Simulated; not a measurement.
`C[N](C)[Al]([OH])[OH]` → `[OH][AlH][OH]` + `C=NC`  (β-hydride elimination)

Gas-phase electronic energies from the program, PBE0-D4/def2-TZVP geometries. CCSD(T)/CBS is the MP2 limit (def2-TZVPP, def2-QZVPP) plus CCSD(T) − MP2 in def2-TZVPP, frozen cores. This one scheme is used for every species. DFT in def2-TZVPP. Each species was taken in one conformer, which may not be the lowest.

Is it downhill or uphill in electronic energy at CCSD(T)/CBS, and by how much? (An estimate is asked.)

The program gave: Uphill: ΔE = +191.4 kJ/mol.

What do these levels give: LDA (SPW92), B97M-V, r2SCANh-D4, ωB97M-V, PBE0, r2SCANh, MP2/def2-SVP, HF/def2-TZVPP, MP2/def2-QZVPP, SCS-MP2/def2-QZVPP, MP2/CBS(def2), CCSD/CBS(def2)? (An estimate is asked.)

Computed: LDA (SPW92) 224.1, B97M-V 179.1, r2SCANh-D4 201.3, ωB97M-V 191.3, PBE0 191.5, r2SCANh 197.9, MP2/def2-SVP 195.7, HF/def2-TZVPP 163.9, MP2/def2-QZVPP 202.3, SCS-MP2/def2-QZVPP 188.8, MP2/CBS(def2) 204.0, CCSD/CBS(def2) 192.0 kJ/mol.

What do rigid-rotor, harmonic-oscillator terms from PBE0-D4/def2-TZVP frequencies (298.15 K, 1 bar) make of the CCSD(T)/CBS value? (Best estimate.)

Computed: ΔZPE = -19.7 kJ/mol, ΔH = +172.7 kJ/mol, ΔS = 154 J/(mol·K), ΔG = +126.7 kJ/mol.

Largest T1 diagnostic among the species: 0.012.

From r2SCAN to r2SCAN0 (25 % exact exchange), in def2-TZVPP and without D4, ΔE moves by +9.9 kJ/mol. Leaving LDA and LC-ωPBE aside and taking each functional with its dispersion term where it has one, the values, not all of them listed here, spread over 38.8 kJ/mol, from BLYP-D4 to r2SCAN0-D4. LDA lies +48.9 kJ/mol from PBE without D4.

Wall times of runs on species here (6 to 14 atoms): LC-wPBE/def2-TZVPP single point (2 runs), 0.45 to 2.1 s each on 4 threads; r2SCAN0-D4/def2-TZVPP single point (3 runs), 0.8 to 3.6 s each on 2 to 4 threads; MP2/def2-QZVPP single point (2 runs), 12 to 21 s each on 2 to 4 threads; PBE0-D4/def2-TZVP vibrational analysis (3 runs), 11 s to 2.7 min each on 2 to 4 threads. The processor was Intel Xeon 6975P-C (where recorded). Some hosts were shared with other jobs. The program was a development build.
